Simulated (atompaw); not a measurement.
How hard is this platinum (Pt) PAW (atompaw) potential?

```
Element                 : platinum
Generator               : atompaw 4.2.0.5
Type                    : PAW
Functional              : PBE
Relativity              : non-relativistic
Frozen core             : [Kr] 4d10 4f14
Valence charge          : 18
Reference configuration : 5s2 5p6 5d9 6s0 6p0 (charge +1)
Partial waves           : 5s (bound): rc 2.00 bohr; 6s (bound, empty): rc 2.05 bohr; 5p (bound): rc 2.00 bohr; 6p (bound, empty): rc 2.05 bohr; 5d (bound): rc 2.05 bohr; 5d channel at 0.85 Ry: rc 2.05 bohr
Local potential         : ultrasoft scheme with l = 3 at -0.5 Ry, radius 1.55 bohr
Core correction         : smooth core density matched at 1.90 bohr
Augmentation charge     : sinc compensation charge, radius 1.65 bohr; PAW radius 2.05 bohr; waves and projectors: custom polynom2 7 10 vanderbiltortho
```

The pseudo-atom Hamiltonian at the reference potential is diagonalised in spherical Bessel functions j_l(qr) that vanish at 20 bohr, with q² up to the cutoff. All-electron valence levels (Ry): 5s -6.4431, 6s -0.7679, 5p -4.3125, 6p -0.4509, 5d -1.0862.

Problem. How do the lowest levels (Ry) of each channel move with the cutoff, and are there ghosts?

Solution.

```json
{"cutoff (Ry)": "8", "s #1": "-6.2821", "s #2": "-0.7522", "s #3": "-0.1989", "p #1": "-3.6128", "p #2": "-0.4014", "p #3": "-0.1234", "d #1": "-0.6004", "d #2": "-0.1246", "f #1": "-0.0490", "Σ f·Δε (mRy)": "8892.2"}
{"cutoff (Ry)": "12", "s #1": "-6.4288", "s #2": "-0.7671", "s #3": "-0.2019", "p #1": "-4.1897", "p #2": "-0.4415", "p #3": "-0.1314", "d #1": "-0.9560", "d #2": "-0.1425", "f #1": "-0.0490", "Σ f·Δε (mRy)": "1937.0"}
{"cutoff (Ry)": "18", "s #1": "-6.4430", "s #2": "-0.7679", "s #3": "-0.2021", "p #1": "-4.3082", "p #2": "-0.4506", "p #3": "-0.1333", "d #1": "-1.0800", "d #2": "-0.1469", "f #1": "-0.0490", "Σ f·Δε (mRy)": "81.4"}
{"cutoff (Ry)": "25", "s #1": "-6.4431", "s #2": "-0.7679", "s #3": "-0.2021", "p #1": "-4.3125", "p #2": "-0.4509", "p #3": "-0.1333", "d #1": "-1.0860", "d #2": "-0.1472", "f #1": "-0.0490", "Σ f·Δε (mRy)": "1.9"}
{"cutoff (Ry)": "40", "s #1": "-6.4431", "s #2": "-0.7679", "s #3": "-0.2021", "p #1": "-4.3125", "p #2": "-0.4509", "p #3": "-0.1333", "d #1": "-1.0861", "d #2": "-0.1472", "f #1": "-0.0490", "Σ f·Δε (mRy)": "1.2"}
{"cutoff (Ry)": "50", "s #1": "-6.4431", "s #2": "-0.7679", "s #3": "-0.2021", "p #1": "-4.3125", "p #2": "-0.4509", "p #3": "-0.1333", "d #1": "-1.0861", "d #2": "-0.1472", "f #1": "-0.0490", "Σ f·Δε (mRy)": "1.0"}
{"cutoff (Ry)": "60", "s #1": "-6.4431", "s #2": "-0.7679", "s #3": "-0.2021", "p #1": "-4.3125", "p #2": "-0.4509", "p #3": "-0.1333", "d #1": "-1.0861", "d #2": "-0.1472", "f #1": "-0.0490", "Σ f·Δε (mRy)": "0.9"}
{"cutoff (Ry)": "80", "s #1": "-6.4431", "s #2": "-0.7679", "s #3": "-0.2021", "p #1": "-4.3125", "p #2": "-0.4509", "p #3": "-0.1333", "d #1": "-1.0861", "d #2": "-0.1472", "f #1": "-0.0490", "Σ f·Δε (mRy)": "0.3"}
{"cutoff (Ry)": "400", "s #1": "-6.4431", "s #2": "-0.7679", "s #3": "-0.2021", "p #1": "-4.3125", "p #2": "-0.4509", "p #3": "-0.1333", "d #1": "-1.0862", "d #2": "-0.1472", "f #1": "-0.0490", "Σ f·Δε (mRy)": "0.0"}
```

Result: no extra level below or beside the all-electron valence levels (s, p, d, f tested); 10 mRy is reached at 25 Ry and 1 mRy at 60 Ry.

Timing: the atompaw run behind this needed 1.3 s of wall time on one thread (processor not recorded).
